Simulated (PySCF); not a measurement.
These are PySCF with CAM-B3LYP-D3(BJ)/def2-TZVP values and carry that method's errors.

```python
import json, numpy as np
from pyscf import gto, dft
from fastk import lowrank_exchange
atoms = """
C     -1.077605    -0.092664     0.001633
C      0.220295     0.595439     0.037368
B      1.292705     1.421072     0.085043
B      1.714322    -0.010223    -0.012890
H     -1.648994     0.124352     0.905485
H     -1.665070     0.247056    -0.852746
H     -0.960279    -1.174375    -0.074877
H      2.124626    -1.110658    -0.089014
"""
def scf(charge, spin, dm0=None):
    mol = gto.M(atom=atoms, basis='def2-tzvp', ecp={}, charge=charge, spin=spin, verbose=4, max_memory=5040)
    mf = dft.KS(mol, xc='cam-b3lyp').density_fit(auxbasis="def2-universal-jkfit")
    mf.disp = 'd3bj'
    mf.grids.level = 3
    mf.conv_tol = 1e-8
    mf.max_cycle = 60
    mf.kernel(dm0)
    if not mf.converged:
        mf = mf.newton().run(mf.mo_coeff, mf.mo_occ).undo_soscf()
    return mf
mf = scf(0, 0)
lowrank_exchange(mf)  # same exchange matrices as the stock routine, built faster for response steps
e, occ = np.ravel(mf.mo_energy), np.ravel(mf.mo_occ)
ev = 27.211386245988
occupied, empty = np.sort(e[occ > 0]) * ev, np.sort(e[occ == 0]) * ev
print("highest occupied levels (eV):", np.round(occupied[-6:], 3))
print("lowest empty levels (eV):", np.round(empty[:6], 3))
res = dict(converged=bool(mf.converged), energy=mf.e_tot, dispersion=float(mf.get_dispersion()) if mf.do_disp() else 0.0, nlc=bool(mf.do_nlc()), nao=mf.mol.nao, cycles=mf.cycles,
           occupied=occupied[-8:].tolist(), empty=empty[:8].tolist(), dipole=mf.dip_moment().tolist(), s2=float(mf.spin_square()[0]),
           mulliken=mf.mulliken_pop(verbose=3)[1].tolist(), meta_lowdin=mf.mulliken_meta(verbose=3)[1].tolist())
mf.grids = dft.gen_grid.Grids(mf.mol).set(level=1).build()  # coarser grid for the response steps
for singlet, n in ((True, 6), (False, 3)):
    td = mf.TDA(); td.singlet = singlet; td.nstates = n; td.conv_tol = 1e-4; td.kernel(); td.analyze(verbose=3)
    res["singlets" if singlet else "triplets"] = dict(e=(td.e * ev).tolist(), converged=np.ravel(td.converged).tolist(), f=td.oscillator_strength().tolist() if singlet else None)
dm = mf.make_rdm1()
res["vertical"] = []
for charge, spin in [(1, 1)]:
    ion = scf(charge, spin, np.array([dm / 2, dm / 2]) if dm.ndim == 2 else dm.sum(0))
    res["vertical"].append(dict(charge=charge, spin=spin, energy=ion.e_tot, converged=bool(ion.converged), s2=float(ion.spin_square()[0]), homo=float(np.ravel(ion.mo_energy)[np.ravel(ion.mo_occ) > 0].max() * ev)))
json.dump(res, open("result.json", "w"))
```

Output (fastk is a local helper that only speeds up exchange builds; the second block of atomic charges is the meta-Löwdin one):

```
nuclear repulsion = 79.4674582402965
number of shells = 60
number of NR pGTOs = 216
number of NR cGTOs = 148
basis = def2-tzvp
ecp = {}

******** <class 'pyscf.df.df_jk.DFRKS'> ********
method = DFRKS
initial guess = minao
damping factor = 0
level_shift factor = 0
DIIS = <class 'pyscf.scf.diis.CDIIS'>
diis_start_cycle = 1
diis_space = 8
diis_damp = 0
SCF conv_tol = 1e-08
SCF conv_tol_grad = None
SCF max_cycles = 60
direct_scf = False
XC library pyscf.dft.libxc version 7.1.2
    S. Lehtola, C. Steigemann, M. J. T. Oliveira, and M. A. L. Marques,  SoftwareX 7, 1–5 (2018)
XC functionals = cam-b3lyp
    T. Yanai, D. P. Tew, and N. C. Handy,  Chem. Phys. Lett. 393, 51 (2004)
radial grids:
    Treutler-Ahlrichs [JCP 102, 346 (1995); DOI:10.1063/1.469408] (M4) radial grids

becke partition: Becke, JCP 88, 2547 (1988); DOI:10.1063/1.454033
grids dens level: 3
symmetrized grids: False
small_rho_cutoff = 0
Initial guess from minao.
tot grids = 95560
******** <class 'pyscf.df.df.DF'> ********
auxbasis = def2-universal-jkfit
Create RSH-DF object <pyscf.df.df.DF object at 0x73de4a1e150> for omega=0.33
******** <class 'pyscf.df.df.DF'> ********
auxbasis = auxmol.basis = def2-universal-jkfit
Calc dispersion correction with DFTD3.
Parameters: xc=cam-b3lyp, version=d3bj, atm=False
init E= -128.764370410762
  HOMO = -0.316037031612094  LUMO = -0.123516291353672  gap/eV = 5.23876
cycle= 1 E= -128.127486035523  delta_E= 0.637  |g|= 0.303  |ddm|= 2.27
  HOMO = -0.290274127446243  LUMO = -0.00739350443964071  gap/eV = 7.69757
cycle= 2 E= -128.143811014656  delta_E= -0.0163  |g|= 0.204  |ddm|= 0.463
  HOMO = -0.337503208980109  LUMO = -0.0398100288165981  gap/eV = 8.10064
cycle= 3 E= -128.154539301699  delta_E= -0.0107  |g|= 0.066  |ddm|= 0.205
  HOMO = -0.338305995921379  LUMO = -0.0408589636223304  gap/eV = 8.09395
cycle= 4 E= -128.155538444426  delta_E= -0.000999  |g|= 0.0267  |ddm|= 0.0536
  HOMO = -0.336833490843017  LUMO = -0.0379068547334249  gap/eV = 8.13421
cycle= 5 E= -128.155743278917  delta_E= -0.000205  |g|= 0.00764  |ddm|= 0.0276
  HOMO = -0.336567665312685  LUMO = -0.0382473522928439  gap/eV = 8.11771
cycle= 6 E= -128.155761311102  delta_E= -1.8e-05  |g|= 0.00153  |ddm|= 0.00791
  HOMO = -0.336735753250731  LUMO = -0.0384403166607932  gap/eV = 8.11703
cycle= 7 E= -128.155763083114  delta_E= -1.77e-06  |g|= 0.00054  |ddm|= 0.00342
  HOMO = -0.336673122529493  LUMO = -0.0384141166823486  gap/eV = 8.11604
cycle= 8 E= -128.155763278374  delta_E= -1.95e-07  |g|= 0.000195  |ddm|= 0.00115
  HOMO = -0.336676566816389  LUMO = -0.0384215776479078  gap/eV = 8.11593
cycle= 9 E= -128.155763298012  delta_E= -1.96e-08  |g|= 6.39e-05  |ddm|= 0.000242
  HOMO = -0.336674130634282  LUMO = -0.0384251589898295  gap/eV = 8.11577
cycle= 10 E= -128.155763301153  delta_E= -3.14e-09  |g|= 1.17e-05  |ddm|= 0.000118
  HOMO = -0.336673208276202  LUMO = -0.038423632542683  gap/eV = 8.11578
Extra cycle  E= -128.15576330128  delta_E= -1.27e-10  |g|= 6.55e-06  |ddm|= 3.49e-05
converged SCF energy = -128.15576330128
highest occupied levels (eV): [-14.316 -13.738 -13.389 -10.129  -9.176  -9.161]
lowest empty levels (eV): [-1.046  0.823  1.866  2.079  2.693  3.013]
Calc dispersion correction with DFTD3.
Parameters: xc=cam-b3lyp, version=d3bj, atm=False
Dipole moment(X, Y, Z, Debye): -1.62875, -0.87862, -0.04558
 ** Mulliken atomic charges  **
charge of    0C =     -0.35164
charge of    1C =      0.20972
charge of    2B =     -0.39473
charge of    3B =      0.05724
charge of    4H =      0.14671
charge of    5H =      0.14669
charge of    6H =      0.14175
charge of    7H =      0.04426
 ** Mulliken atomic charges  **
charge of    0C =     -0.33148
charge of    1C =     -0.02593
charge of    2B =     -0.07252
charge of    3B =     -0.01957
charge of    4H =      0.13988
charge of    5H =      0.13990
charge of    6H =      0.12858
charge of    7H =      0.04113
tot grids = 30608

******** <class 'pyscf.tdscf.rks.TDA'> for <class 'pyscf.df.df_jk.DFRKS'> ********
nstates = 6 singlet
deg_eia_thresh = 1.000e-03
wfnsym = None
conv_tol = 0.0001
eigh lindep = 1e-12
eigh level_shift = 0
eigh max_cycle = 100

Excitation energies (eV)
[3.80082583 4.60561589 5.58551567 5.88553539 6.68078059 7.27296134]

** Singlet excitation energies and oscillator strengths **
Excited State   1:      3.80083 eV    326.20 nm  f=0.0045
Excited State   2:      4.60562 eV    269.20 nm  f=0.0196
Excited State   3:      5.58552 eV    221.97 nm  f=0.1550
Excited State   4:      5.88554 eV    210.66 nm  f=0.0050
Excited State   5:      6.68078 eV    185.58 nm  f=0.0002
Excited State   6:      7.27296 eV    170.47 nm  f=0.2330

******** <class 'pyscf.tdscf.rks.TDA'> for <class 'pyscf.df.df_jk.DFRKS'> ********
nstates = 3 triplet
deg_eia_thresh = 1.000e-03
wfnsym = None
conv_tol = 0.0001
eigh lindep = 1e-12
eigh level_shift = 0
eigh max_cycle = 100

Excitation energies (eV)
[2.68515514 3.37332669 3.97814117]

** Triplet excitation energies and oscillator strengths **
Excited State   1:      2.68516 eV    461.74 nm  f=0.0000
Excited State   2:      3.37333 eV    367.54 nm  f=0.0000
Excited State   3:      3.97814 eV    311.66 nm  f=0.0000

nuclear repulsion = 79.4674582402965
number of shells = 60
number of NR pGTOs = 216
number of NR cGTOs = 148
basis = def2-tzvp
ecp = {}

******** <class 'pyscf.df.df_jk.DFUKS'> ********
method = DFUKS
initial guess = minao
damping factor = 0
level_shift factor = 0
DIIS = <class 'pyscf.scf.diis.CDIIS'>
diis_start_cycle = 1
diis_space = 8
diis_damp = 0
SCF conv_tol = 1e-08
SCF conv_tol_grad = None
SCF max_cycles = 60
direct_scf = False
number electrons alpha = 13  beta = 12
XC library pyscf.dft.libxc version 7.1.2
    S. Lehtola, C. Steigemann, M. J. T. Oliveira, and M. A. L. Marques,  SoftwareX 7, 1–5 (2018)
XC functionals = cam-b3lyp
    T. Yanai, D. P. Tew, and N. C. Handy,  Chem. Phys. Lett. 393, 51 (2004)
radial grids:
    Treutler-Ahlrichs [JCP 102, 346 (1995); DOI:10.1063/1.469408] (M4) radial grids

becke partition: Becke, JCP 88, 2547 (1988); DOI:10.1063/1.454033
grids dens level: 3
symmetrized grids: False
small_rho_cutoff = 0
tot grids = 95560
******** <class 'pyscf.df.df.DF'> ********
auxbasis = def2-universal-jkfit
Create RSH-DF object <pyscf.df.df.DF object at 0x73dbaeabc10> for omega=0.33
******** <class 'pyscf.df.df.DF'> ********
auxbasis = auxmol.basis = def2-universal-jkfit
Calc dispersion correction with DFTD3.
Parameters: xc=cam-b3lyp, version=d3bj, atm=False
init E= -128.15576330128
  alpha nocc = 13  HOMO = -0.336673104270348  LUMO = -0.0384245500360763

WARN: beta  nocc = 12  HOMO -0.337212648576239 >= LUMO -0.336673104270347

WARN: HOMO -0.336673104270348 >= LUMO -0.336673104270347

cycle= 1 E= -127.740256540416  delta_E= 0.416  |g|= 0.235  |ddm|= 0.346
  alpha nocc = 13  HOMO = -0.65923884191476  LUMO = -0.335406953069315
  beta  nocc = 12  HOMO = -0.650459473381146  LUMO = -0.495011556061202
  HOMO = -0.650459473381  LUMO = -0.495011556061  gap/eV = 4.22995
cycle= 2 E= -127.757737583708  delta_E= -0.0175  |g|= 0.222  |ddm|= 0.39
  alpha nocc = 13  HOMO = -0.610864971218016  LUMO = -0.291207258411662
  beta  nocc = 12  HOMO = -0.602344789745617  LUMO = -0.425172366905061
  HOMO = -0.602344789746  LUMO = -0.425172366905  gap/eV = 4.82111
cycle= 3 E= -127.782643703233  delta_E= -0.0249  |g|= 0.0397  |ddm|= 0.15
  alpha nocc = 13  HOMO = -0.597789371358941  LUMO = -0.277206147543225
  beta  nocc = 12  HOMO = -0.589202788634811  LUMO = -0.412608588414535
  HOMO = -0.589202788635  LUMO = -0.412608588415  gap/eV = 4.80537
cycle= 4 E= -127.783465216784  delta_E= -0.000822  |g|= 0.0118  |ddm|= 0.043
  alpha nocc = 13  HOMO = -0.598010273185329  LUMO = -0.277819109357598
  beta  nocc = 12  HOMO = -0.589542072205646  LUMO = -0.40958727170749
  HOMO = -0.589542072206  LUMO = -0.409587271707  gap/eV = 4.89682
cycle= 5 E= -127.783575599031  delta_E= -0.00011  |g|= 0.00412  |ddm|= 0.0226
  alpha nocc = 13  HOMO = -0.598052942311986  LUMO = -0.277508739814323
  beta  nocc = 12  HOMO = -0.589578167990227  LUMO = -0.409439271570321
  HOMO = -0.58957816799  LUMO = -0.40943927157  gap/eV = 4.90183
cycle= 6 E= -127.783592712636  delta_E= -1.71e-05  |g|= 0.002  |ddm|= 0.00445
  alpha nocc = 13  HOMO = -0.598257251076998  LUMO = -0.277808791114625
  beta  nocc = 12  HOMO = -0.589767793947956  LUMO = -0.409376450757293
  HOMO = -0.589767793948  LUMO = -0.409376450757  gap/eV = 4.90870
cycle= 7 E= -127.783599382924  delta_E= -6.67e-06  |g|= 0.000564  |ddm|= 0.00344
  alpha nocc = 13  HOMO = -0.598381954877018  LUMO = -0.277917178211299
  beta  nocc = 12  HOMO = -0.589862295646071  LUMO = -0.4093765302107
  HOMO = -0.589862295646  LUMO = -0.409376530211  gap/eV = 4.91127
cycle= 8 E= -127.78360058228  delta_E= -1.2e-06  |g|= 0.000271  |ddm|= 0.00157
  alpha nocc = 13  HOMO = -0.598407970270465  LUMO = -0.277907292769756
  beta  nocc = 12  HOMO = -0.589871541989099  LUMO = -0.40937317490698
  HOMO = -0.589871541989  LUMO = -0.409373174907  gap/eV = 4.91161
cycle= 9 E= -127.783600799018  delta_E= -2.17e-07  |g|= 0.000162  |ddm|= 0.000604
  alpha nocc = 13  HOMO = -0.598409389330477  LUMO = -0.277888399838149
  beta  nocc = 12  HOMO = -0.589857008649505  LUMO = -0.409375604451636
  HOMO = -0.58985700865  LUMO = -0.409375604452  gap/eV = 4.91115
cycle= 10 E= -127.783600917605  delta_E= -1.19e-07  |g|= 0.000112  |ddm|= 0.000396
  alpha nocc = 13  HOMO = -0.598424294076001  LUMO = -0.277868587768562
  beta  nocc = 12  HOMO = -0.589853178885809  LUMO = -0.409375615532451
  HOMO = -0.589853178886  LUMO = -0.409375615532  gap/eV = 4.91104
cycle= 11 E= -127.783601030094  delta_E= -1.12e-07  |g|= 8.1e-05  |ddm|= 0.000506
  alpha nocc = 13  HOMO = -0.598422924071707  LUMO = -0.277829017278277
  beta  nocc = 12  HOMO = -0.589831968896426  LUMO = -0.409364834196172
  HOMO = -0.589831968896  LUMO = -0.409364834196  gap/eV = 4.91076
cycle= 12 E= -127.783601114628  delta_E= -8.45e-08  |g|= 5.25e-05  |ddm|= 0.000549
  alpha nocc = 13  HOMO = -0.598436863081238  LUMO = -0.277816958801171
  beta  nocc = 12  HOMO = -0.589833658530299  LUMO = -0.409371275646956
  HOMO = -0.58983365853  LUMO = -0.409371275647  gap/eV = 4.91063
cycle= 13 E= -127.783601153856  delta_E= -3.92e-08  |g|= 4e-05  |ddm|= 0.000365
  alpha nocc = 13  HOMO = -0.598437467793502  LUMO = -0.277801594685537
  beta  nocc = 12  HOMO = -0.5898268581313  LUMO = -0.409367221643283
  HOMO = -0.589826858131  LUMO = -0.409367221643  gap/eV = 4.91056
cycle= 14 E= -127.783601178009  delta_E= -2.42e-08  |g|= 3.29e-05  |ddm|= 0.00027
  alpha nocc = 13  HOMO = -0.59843937248351  LUMO = -0.27779492694096
  beta  nocc = 12  HOMO = -0.589825942342156  LUMO = -0.409368802990674
  HOMO = -0.589825942342  LUMO = -0.409368802991  gap/eV = 4.91049
cycle= 15 E= -127.783601195445  delta_E= -1.74e-08  |g|= 3.12e-05  |ddm|= 0.000192
  alpha nocc = 13  HOMO = -0.598440284728387  LUMO = -0.277794289531775
  beta  nocc = 12  HOMO = -0.589826184056138  LUMO = -0.409368850431653
  HOMO = -0.589826184056  LUMO = -0.409368850432  gap/eV = 4.91049
cycle= 16 E= -127.78360120421  delta_E= -8.77e-09  |g|= 3.06e-05  |ddm|= 9.48e-05
  alpha nocc = 13  HOMO = -0.59843994965988  LUMO = -0.277793116940387
  beta  nocc = 12  HOMO = -0.589825828481631  LUMO = -0.409368460295655
  HOMO = -0.589825828482  LUMO = -0.409368460296  gap/eV = 4.91050
Extra cycle  E= -127.783601211848  delta_E= -7.64e-09  |g|= 3.05e-05  |ddm|= 8.15e-05
converged SCF energy = -127.783601211848  <S^2> = 0.75235028  2S+1 = 2.0023489
```

Cost: around 60 core-seconds (rough).
